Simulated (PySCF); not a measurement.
## Circular dichroism: `InChI=1S/C6H12O2/c1-3-8-6(2)4-5(6)7/h5,7H,3-4H2,1-2H3/t5-,6+/m0/s1`

Geometry (Å), atoms numbered from 1 in this order:
```xyz
20

C     0.438   -2.578   -1.041
C     0.810   -1.148   -0.685
O    -0.387   -0.431   -0.430
C    -0.219    0.835    0.150
C     0.326    1.911   -0.762
C     0.120    0.867    1.625
C    -1.288    1.154    1.159
O    -2.303    0.243    1.391
H    -0.222   -2.582   -1.904
H     1.333   -3.148   -1.273
H    -0.079   -3.051   -0.209
H     1.457   -1.126    0.203
H     1.355   -0.683   -1.518
H     1.377    1.735   -0.985
H    -0.233    1.920   -1.696
H     0.230    2.882   -0.286
H     0.721    1.681    1.998
H     0.288   -0.077    2.122
H    -1.658    2.169    1.230
H    -2.071   -0.564    0.910
```

Computed with TDDFT LC-wPBE/def2-SVPD circular dichroism and optical rotation, one conformer, gas phase (PySCF 2.14.0). Geometry: GFN2-xTB.

The molecule is flexible and this is one conformer; a measurement averages over conformers.

Task: What are the CIP labels of the stereocentres?

Result: C4 R, C7 S.

Task: List the lowest 8 singlet excitations with oscillator and rotatory strengths.

Result: Rotatory strengths R in 10⁻⁴⁰ esu² cm², velocity form and length form (origin at the centre of mass); f in length form.
```
state  E (eV)  λ (nm)      f  R (velocity)  R (length)                                    main
    1    7.44     167  0.007          -4.8        -3.9        HOMO→LUMO+2 0.44, HOMO→LUMO 0.31
    2    8.09     153  0.003          +7.2        +6.1      HOMO→LUMO+1 0.30, HOMO→LUMO+4 0.26
    3    8.11     153  0.009         +15.4       +13.2      HOMO−1→LUMO 0.37, HOMO→LUMO+1 0.15
    4    8.31     149  0.020         -16.5       -16.6        HOMO→LUMO 0.23, HOMO→LUMO+2 0.15
    5    8.53     145  0.002          -3.7        -3.7    HOMO→LUMO+3 0.25, HOMO−1→LUMO+2 0.16
    6    8.72     142  0.007          +1.8        +3.0    HOMO−1→LUMO+2 0.27, HOMO→LUMO+3 0.15
    7    8.83     140  0.006         -12.5       -11.2  HOMO−1→LUMO+1 0.34, HOMO−1→LUMO+2 0.12
    8    8.98     138  0.089         +30.0       +31.7      HOMO→LUMO+7 0.35, HOMO→LUMO+3 0.11
```

Among the states computed, the strongest CD band (largest |R|) is state 8. The largest dissymmetry factor in size, g = 4R/(D+G), with D and G the electric and magnetic dipole strengths, is +0.03 for state 2 (velocity form, f = 0.003), among bands with |R| over 0.5. The mirror image has the same energies and oscillator strengths and all R with the opposite sign.

Time and hardware: the PySCF run behind this (20 atoms in its input) took 2.2 min of wall time on one thread of Intel Xeon Platinum 8259CL, with a peak memory of 1 GiB. The host was shared with other jobs.
